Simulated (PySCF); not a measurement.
**Does the structure fit the spectrum?**

A compound C₄H₉NOSi₂ gives the data below (simulated from a calculation) and was assigned the structure `N#C[C@H]1C[Si@@H](O[SiH3])C1`.

13C{1H} NMR (computed): δ 126.0 (C), 24.4 (CH2), 15.0 (CH), 11.0 (CH2).

1H NMR (400 MHz, computed): δ 5.28 (m, 1H), 5.22 (m, 1H), 5.21 (m, 1H), 5.18 (m, 1H), 2.55 (m, 1H), 1.92 (m, 1H), 1.83 (m, 1H), 1.80 (m, 1H), 0.58 (m, 1H).

PySCF calculation with coordinates at the GFN2-xTB level and GIAO PBE0/pcSseg-1 shieldings; non-relativistic Hamiltonian, a single conformation, gas phase.

Chemical shifts δ = σref − σ; 1H (31.72 ppm) and 13C (186.93 ppm) vs TMS, all at this level.

Problem. Compare with the shifts computed for the proposed structure, pairing carbons in order of shift.

Solution. Mapped SMILES: `[N:1]#[C:2][C@H:3]1[CH2:4][Si@@H:5]([O:6][SiH3:7])[CH2:8]1`. Hydrogens are named by the atom that carries them.

```csv
atom,computed for proposal,given list,difference
C2,129.5,126.0,+3.5
C4,31.2,24.4,+6.8
C8,31.2,15.0,+16.2
C3,14.5,11.0,+3.5
```

The rms difference is 9.1 ppm and the largest +16.2 ppm at C8 (sp3 CH2 bonded to Si). The proposal also would give 3 carbon signals, not 4. The carbon types in order of shift don't match either: C, CH2, CH2, CH for the proposal against C, CH2, CH, CH2 in the data. The proposal doesn't fit.

Problem. Which isomer fits?

Solution. SMILES N#C[C@H]1CC[SiH2]O[SiH2]1.

1. Carbon types of the structure: 1 × C, 1 × CH, 2 × CH2, leaving 4 H on heteroatoms.
2. δC 126.0: nitrile carbon; this is the usual window of a C≡N carbon, which has no attached hydrogen.
3. δC 24.4: sp3 CH2 in a ring; saturated and bonded to C and H only.
4. δC 11.0: sp3 CH2 bonded to Si; an electropositive neighbour leaves it electron-rich and shielded.
5. δH 2.55, 1.92: hydrogen on an sp3 CH2 in a ring.

Other isomers checked: N#C[Si@H]1CC[SiH2]OC1 (rms 16.2 ppm).

The data come from this structure; uniqueness wasn't tested.

Shifts are as computed. Against solution values, carbons near 30 ppm lie about +3 ppm off and those near 130 ppm about +5 ppm. Of 1211 compounds with measured shifts, 218 miss one by over three times the rms of a fit or turn the order of signals round; such compounds aren't used in these exercises. No couplings were computed; multiplicities are counted from neighbouring protons, with m where these are inequivalent, close in shift, in a saturated or five-membered ring or joined by F or P, and br s for small geminal =CH2 splittings.

Run times: 3 timed runs behind this (PBE0/pcSseg-1 NMR shielding; inputs of 17 atoms) took 38 s to 2.2 min of wall time each, on one thread of Arm Neoverse V2 or Intel Xeon at 2.5 GHz. The hosts were shared with other jobs.
